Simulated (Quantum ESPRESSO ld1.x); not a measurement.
Input file for ld1.x (Quantum ESPRESSO 7.5):

```
 &input
    zed=91.0,
    iswitch=1,
    rel=1,
    lsd=1,
    dft='PW',
    config='[Rn] 5f3 7s1',
    prefix='ld1',
    max_out_wfc=37,
    file_charge='ld1.rho',
 /
```

Command: `OMP_NUM_THREADS=1 ld1.x < ld1.in > ld1.out`

It prints (banner and zero overlaps left out):

```
     Program LD1 v.7.5 starts

     --------------------------- All-electron run ----------------------------

     scalar relativistic calculation

     atomic number is 91.00
     dft =PW   lsd =1 sic =0 latt =0  beta=0.20 tr2=1.0E-14
     Exchange-correlation= PW
                           (   1   4   0   0   0   0   0)
     mesh =2141 r(mesh) = 100.39782 a.u. xmin = -8.00 dx = 0.00800
     1 Ry =  13.60569312 eV, c = 137.03599908

     n l     nl                  e(Ry)          e(Ha)          e(eV)
     1 0     1S 1( 1.00)     -8303.3384     -4151.6692   -112972.6745
     2 0     2S 1( 1.00)     -1546.2116      -773.1058    -21037.2803
     2 1     2P 1( 3.00)     -1289.0735      -644.5368    -17538.7391
     3 0     3S 1( 1.00)      -388.9417      -194.4708     -5291.8213
     3 1     3P 1( 3.00)      -317.4056      -158.7028     -4318.5226
     4 0     4S 1( 1.00)       -98.3961       -49.1980     -1338.7469
     4 1     4P 1( 3.00)       -75.0263       -37.5131     -1020.7847
     3 2     3D 1( 5.00)      -254.4015      -127.2007     -3461.3086
     5 0     5S 1( 1.00)       -21.8255       -10.9128      -296.9515
     5 1     5P 1( 3.00)       -14.6460        -7.3230      -199.2689
     4 2     4D 1( 5.00)       -51.2039       -25.6020      -696.6651
     6 0     6S 1( 1.00)        -3.6701        -1.8350       -49.9342
     5 2     5D 1( 5.00)        -7.0456        -3.5228       -95.8601
     4 3     4F 1( 7.00)       -25.8034       -12.9017      -351.0737
     6 1     6P 1( 3.00)        -1.9897        -0.9948       -27.0712
     5 3     5F 1( 3.00)        -0.4755        -0.2377        -6.4690
     7 0     7S 1( 1.00)        -0.6763        -0.3382        -9.2019
     1 0     1S 2( 1.00)     -8303.3379     -4151.6690   -112972.6675
     2 0     2S 2( 1.00)     -1546.2107      -773.1054    -21037.2683
     2 1     2P 2( 3.00)     -1289.0728      -644.5364    -17538.7288
     3 0     3S 2( 1.00)      -388.9271      -194.4636     -5291.6234
     3 1     3P 2( 3.00)      -317.3906      -158.6953     -4318.3194
     4 0     4S 2( 1.00)       -98.3847       -49.1924     -1338.5923
     4 1     4P 2( 3.00)       -75.0158       -37.5079     -1020.6419
     3 2     3D 2( 5.00)      -254.3895      -127.1948     -3461.1460
     5 0     5S 2( 1.00)       -21.7726       -10.8863      -296.2319
     5 1     5P 2( 3.00)       -14.5764        -7.2882      -198.3214
     4 2     4D 2( 5.00)       -51.1926       -25.5963      -696.5103
     6 0     6S 2( 1.00)        -3.5614        -1.7807       -48.4558
     5 2     5D 2( 5.00)        -6.9558        -3.4779       -94.6392
     4 3     4F 2( 7.00)       -25.7875       -12.8938      -350.8571
     6 1     6P 2( 3.00)        -1.8928        -0.9464       -25.7531
     5 3     5F 2( 0.00)        -0.3733        -0.1867        -5.0793
     7 0     7S 2( 0.00)        -0.6017        -0.3009        -8.1871

     final scf error:  4.6E-15 reached in  29 iterations

     Etot =  -54384.087984 Ry,  -27192.043992 Ha, -739933.211886 eV
     Total magnetization:    4.00 Bohr mag.

     Ekin =   63733.574455 Ry,   31866.787227 Ha,  867139.455662 eV
     Encl = -137495.981315 Ry,  -68747.990658 Ha,-1870728.127423 eV
     Eh   =   20276.807696 Ry,   10138.403848 Ha,  275880.023025 eV
     Exc  =    -898.488819 Ry,    -449.244410 Ha,  -12224.563150 eV
```

Run on one thread of a shared host, so times are rough (Intel(R) Xeon(R) Processor @ 2.60GHz): 0.97 s of CPU time, 1.1 s wall, 29 iterations on 2141 mesh points.
